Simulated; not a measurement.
Program: an electronic-structure code.

input.yaml

```yaml
crystal:
  periodic: [false, false, false]
  atoms:
    - { symbol: O, position_ang: [-0.699298, 0.642467, 1.525999] }
    - { symbol: Si, position_ang: [0.264928, -0.020085, 0.38123] }
    - { symbol: F, position_ang: [1.335872, -1.036696, 1.042488] }
    - { symbol: C, position_ang: [0.065766, -0.007415, -1.317016] }
    - { symbol: F, position_ang: [-0.854963, 0.746135, -1.962862] }
    - { symbol: H, position_ang: [-0.94631, 0.115928, 2.297382] }
    - { symbol: H, position_ang: [0.834006, -0.440344, -1.96722] }
basis:
  gaussian: { orbitals: def2-SVP }
hamiltonian:
  xc: b3lyp
  dispersion: d4
neb:
  order_check: false
  images: 9
  f_tol: 0.03
  max_iterations: 8
  initial_path: idpp
  final_atoms:
    - { symbol: H, position_ang: [-0.84390765, 0.74798333, -1.63152889] }
    - { symbol: H, position_ang: [-0.94515538, 0.11141127, 2.28041736] }
    - { symbol: F, position_ang: [0.74222659, -0.41045514, -2.27867591] }
    - { symbol: C, position_ang: [-0.01846354, 0.11531096, -1.28933346] }
    - { symbol: F, position_ang: [1.40496817, -1.07352863, 1.00229722] }
    - { symbol: Si, position_ang: [0.26168984, -0.12323722, 0.3730888] }
    - { symbol: O, position_ang: [-0.60135704, 0.63250543, 1.54373588] }
```

Command:

```bash
$ dft run input.yaml --threads 1 --pin off --max-ram 2048MiB --backend cpu --events-out ev --progress --plain --runs-dir out
```

Q: What happens when this is run?

A: The input was rejected before any iteration.

```
Error: 4 input errors — fix all and re-run
  1. invalid value for `neb.final_atoms`: atom 0 is H but atom 0 of crystal.atoms is O — the final endpoint must list the same atoms in the same order
  2. invalid value for `neb.final_atoms`: atom 1 is H but atom 1 of crystal.atoms is Si — the final endpoint must list the same atoms in the same order
  3. invalid value for `neb.final_atoms`: atom 5 is Si but atom 5 of crystal.atoms is H — the final endpoint must list the same atoms in the same order
  4. invalid value for `neb.final_atoms`: atom 6 is O but atom 6 of crystal.atoms is H — the final endpoint must list the same atoms in the same order
```

Cost: the B3LYP-D4/def2-SVP path search behind this (7 atoms in its input) lasted 0.01 s of wall time on one thread of Intel Xeon 6975P-C (Granite Rapids). The host was shared, and the program was a development build.
